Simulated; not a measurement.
Cost and result for the atomization energy of C2H5FSSi (`C=C(F)[SiH2]S`) (10 atoms, 9 bonds).

Cartesian coordinates in Å:
```
C -1.5586 0.5164 -0.9287
C -0.5199 0.6165 -0.1152
F -0.1071 1.8433 0.2840
Si 0.4927 -0.7937 0.5903
S 2.5254 -0.7224 -0.0527
H -2.0916 1.3915 -1.2838
H -1.8904 -0.4604 -1.2546
H 0.4153 -0.7357 2.0708
H -0.0634 -2.0625 0.0662
H 2.7976 0.4071 0.6237
```

The species carries charge 0 and has multiplicity 1. The structure was optimised at the PBE0-D4/def2-TZVP level. It is one conformer, not always the lowest. Program: an electronic-structure code. All runs use 4 threads of an AMD EPYC 9R45 on a shared host. Times are those of one run each, without the atoms' runs, and a repeat can differ threefold. Electronic energies, without spin–orbit coupling; frozen cores. CCSD(T)/CBS adds CCSD(T) − MP2 in def2-TZVPP to the MP2 limit, and its time is that of the two runs behind it. T1 = 0.012. B3LYP takes the VWN-RPA correlation (the form of Gaussian; ORCA's B3LYP/G).

CCSD(T)/CBS is a level of theory with its own doubt, some kJ/mol a heavy atom from the limit and from the frozen cores, so smaller differences don't rank the functionals.

```tsv
level	functions	wall time
LDA (SPW92)/def2-TZVPP	247	0.55 s
CAM-B3LYP-D4/def2-TZVPP	247	1.4 s
r2SCAN-D4/def2-TZVPP (with forces)	247	1.6 s
CCSD(T)/def2-SVP	103	1.6 s
B3LYP-D4/def2-TZVPP (with forces)	247	1.7 s
r2SCANh-D4/def2-TZVPP	247	1.7 s
PBE-QIDH/def2-TZVPP	247	2 s
ωB97X-V/def2-TZVPP	247	2.5 s
B97M-V/def2-TZVPP	247	2.6 s
ωB97M-V/def2-TZVPP (with forces)	247	3.6 s
MP2/def2-QZVPP	461	7 s
CCSD(T)/def2-TZVPP	247	35 s
CCSD(T)/CBS(def2)	–	42 s
```

What atomization energy does each give, and how far from CCSD(T)/CBS? (Best estimate.)

The program gave:
| level | atomization (kJ/mol) | difference from CCSD(T)/CBS | per bond |
| --- | --- | --- | --- |
| LDA (SPW92)/def2-TZVPP | 4163.1 | 543.9 | 60.4 |
| CAM-B3LYP-D4/def2-TZVPP | 3627.1 | 7.9 | 0.9 |
| r2SCAN-D4/def2-TZVPP (with forces) | 3637.0 | 17.8 | 2.0 |
| CCSD(T)/def2-SVP | 3395.6 | -223.6 | -24.9 |
| B3LYP-D4/def2-TZVPP (with forces) | 3615.0 | -4.2 | -0.5 |
| r2SCANh-D4/def2-TZVPP | 3610.5 | -8.7 | -1.0 |
| PBE-QIDH/def2-TZVPP | 3592.9 | -26.3 | -2.9 |
| ωB97X-V/def2-TZVPP | 3637.7 | 18.5 | 2.1 |
| B97M-V/def2-TZVPP | 3640.9 | 21.7 | 2.4 |
| ωB97M-V/def2-TZVPP (with forces) | 3637.4 | 18.2 | 2.0 |
| MP2/def2-QZVPP | 3637.1 | 17.9 | 2.0 |
| CCSD(T)/def2-TZVPP | 3517.8 | -101.4 | -11.3 |
| CCSD(T)/CBS(def2) | 3619.2 | 0.0 | 0.0 |

The D4 term adds +36.3 kJ/mol with B3LYP and +19.1 kJ/mol with PBE0; it sums over pairs of atoms, weighted by their polarisabilities, and B3LYP, whose exchange is more repulsive, gets the larger term. From BLYP to BHLYP (50 % exact exchange), in def2-TZVPP and without D4, the atomization energy moves by −87.8 kJ/mol: exact exchange takes away binding that semilocal exchange gives to molecules. Leaving LDA and LC-ωPBE aside and taking each functional with its dispersion term where it has one, the values, not all of them listed here, spread over 192.8 kJ/mol, from BHLYP-D4 to PBE-D4. LDA lies +486.4 kJ/mol from PBE without D4, its usual overbinding.
